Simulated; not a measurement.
`C=N/C([SiH3])=C\O` and `N/C([SiH3])=C\O` differ in one atom or group.

PBE0-D4/def2-TZVP geometries, multiplicity 1. Each molecule was computed in one conformer, which needn't be the lowest.

| property | `C=N/C([SiH3])=C\O` |
| --- | --- |
| HOMO energy (ωB97M-V/def2-TZVPP) / eV | -8.47 |
| size of the dipole moment (PBE/def2-TZVPP) / D | 2.81 |
| HOMO–LUMO gap (B3LYP/def2-TZVPP) / eV | 5.16 |
| HOMO energy (PBE/def2-TZVPP) / eV | -5.11 |
| HOMO–LUMO gap (PBE/def2-TZVPP) / eV | 3.38 |
| LUMO energy (ωB97M-V/def2-TZVPP) / eV | 1.47 |

Question: Give the same properties after the change, and the shifts. (Estimate.)

Answer: the program gave:
```json
{"property": "HOMO energy (ωB97M-V/def2-TZVPP) / eV", "`N/C([SiH3])=C\\O`": "-8.90", "shift": "-0.43"}
{"property": "size of the dipole moment (PBE/def2-TZVPP) / D", "`N/C([SiH3])=C\\O`": "1.54", "shift": "-1.27"}
{"property": "HOMO–LUMO gap (B3LYP/def2-TZVPP) / eV", "`N/C([SiH3])=C\\O`": "6.61", "shift": "1.45"}
{"property": "HOMO energy (PBE/def2-TZVPP) / eV", "`N/C([SiH3])=C\\O`": "-5.55", "shift": "-0.44"}
{"property": "HOMO–LUMO gap (PBE/def2-TZVPP) / eV", "`N/C([SiH3])=C\\O`": "4.90", "shift": "1.52"}
{"property": "LUMO energy (ωB97M-V/def2-TZVPP) / eV", "`N/C([SiH3])=C\\O`": "1.91", "shift": "0.44"}
```

With PBE0 the HOMO falls by 0.43 eV and the LUMO rises by 1.02 eV, so the gap widens by about 1.45 eV. PBE moves the HOMO by -0.44 eV and ωB97M-V by -0.43 eV. Dipoles are sizes alone; their direction can turn.

B3LYP here is the variant with VWN-RPA as its local correlation; programs differ in this.

Positive LUMOs are unbound, so they and the gaps depend on the basis.

Wall times of runs on species here (12 to 13 atoms): PBE0-D4/def2-TZVPP single point (2 runs), 3.1 to 4.2 s each; wB97M-V/def2-TZVPP single point (2 runs), 11 to 12 s each; PBE0-D4/def2-TZVP relaxation (2 runs), 29 to 61 s each. They ran on 4 threads of Arm Neoverse V1 or Intel Xeon Platinum 8488C. The hosts were shared with other jobs. The program was a development build.
